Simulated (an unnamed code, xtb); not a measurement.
# Two structures of C2H5CaClSi

We compare I, a singlet given by its coordinates, with II, a singlet given by its coordinates. Both are isolated molecules in the gas phase, relaxed with PBE-D3(BJ)/def2-SVP.

I (Å):

```xyz
10

C     0.4733   -0.5837    0.3093
C    -0.3027   -1.4428    1.0513
Ca   -1.3787   -1.3697   -1.4793
Cl   -1.4201   -1.8007   -3.8847
Si   -2.1855   -1.3623    1.2939
H     1.5427   -0.7606    0.1017
H     0.1002    0.4313    0.0405
H     0.1864   -2.3979    1.3385
H    -2.4504    0.0402    1.8130
H    -2.5051   -2.3173    2.4168
```

Close contacts (Å): C1–C2 1.38, C1–Ca3 2.69, C2–Ca3 2.75, C2–Si5 1.90, Ca3–Cl4 2.44, Ca3–Si5 2.89, C1–H6 1.10, C1–H7 1.11, C2–H8 1.11, Si5–H9 1.52, Si5–H10 1.51.

II (Å):

```yaml
atoms:
  - { symbol: C, position_ang: [-0.4232, 1.0329, 0.1207] }
  - { symbol: C, position_ang: [1.0668, 0.8373, 0.3279] }
  - { symbol: Ca, position_ang: [-2.3113, -0.7790, 0.0100] }
  - { symbol: Cl, position_ang: [-4.4654, -0.7898, 1.1703] }
  - { symbol: Si, position_ang: [0.4126, -0.6811, -0.6541] }
  - { symbol: H, position_ang: [0.5365, -0.1389, -2.0860] }
  - { symbol: H, position_ang: [-0.9970, 1.0689, 1.0802] }
  - { symbol: H, position_ang: [-0.7159, 1.8779, -0.5309] }
  - { symbol: H, position_ang: [1.3896, 0.6448, 1.3651] }
  - { symbol: H, position_ang: [1.7346, 1.5422, -0.1944] }
```

Close contacts (Å): C1–C2 1.52, C1–Ca3 2.62, C1–Si5 2.06, C2–Si5 1.92, Ca3–Cl4 2.45, Ca3–Si5 2.81, C1–H7 1.12, C1–H8 1.11, C2–H9 1.10, C2–H10 1.10, Ca3–H7 2.51, Si5–H6 1.54.

Question: Estimate E(II) − E(I) at the level CCSD(T)/def2-SVP + ΔMP2/def2-TZVPP.

Answer: Calculated at CCSD(T)/def2-SVP + ΔMP2/def2-TZVPP: E(II) − E(I) = +0.060 eV, so structure I lies lower.

The same difference at several levels:

```csv
level,geometry,E(II) − E(I) (eV),departure from the last row (eV),"job, with rough time for the two"
PBE-D3(BJ)/def2-SVP,PBE-D3(BJ)/def2-SVP,+0.020,−0.040,"optimisation, 79 s"
HF/def2-SVP,PBE-D3(BJ)/def2-SVP,+0.352,+0.292,part of the CCSD(T) run
MP2/def2-SVP,PBE-D3(BJ)/def2-SVP,+0.026,−0.034,part of the CCSD(T) run
CCSD(T)/def2-SVP,PBE-D3(BJ)/def2-SVP,+0.139,+0.079,single point
CCSD(T)/def2-SVP + ΔMP2/def2-TZVPP,PBE-D3(BJ)/def2-SVP,+0.060,,"single point, 35 s"
```

PBE-D3(BJ)/def2-SVP finds them nearly level. The largest departure from CCSD(T)/def2-SVP + ΔMP2/def2-TZVPP is that of HF/def2-SVP, 0.292 eV. Levels run at GFN2-xTB geometries aren't shown. The last row adds to CCSD(T) the change of the MP2 difference between the two basis sets, here −0.079 eV.

With harmonic frequencies from PBE-D3(BJ)/def2-SVP (ideal gas, rigid rotor, one conformer each, 298.15 K, 1 atm): on the last row, ΔE + ΔZPE = +0.156 eV. A mode under 50 cm⁻¹ makes harmonic enthalpies and free energies unreliable, so none is given.

The correlated steps freeze 17 core orbitals; the last core shell of Ca is correlated, in a basis made for valence electrons. Programs: unnamed code; the last row on 2 threads of Arm Neoverse V2 on a shared host.
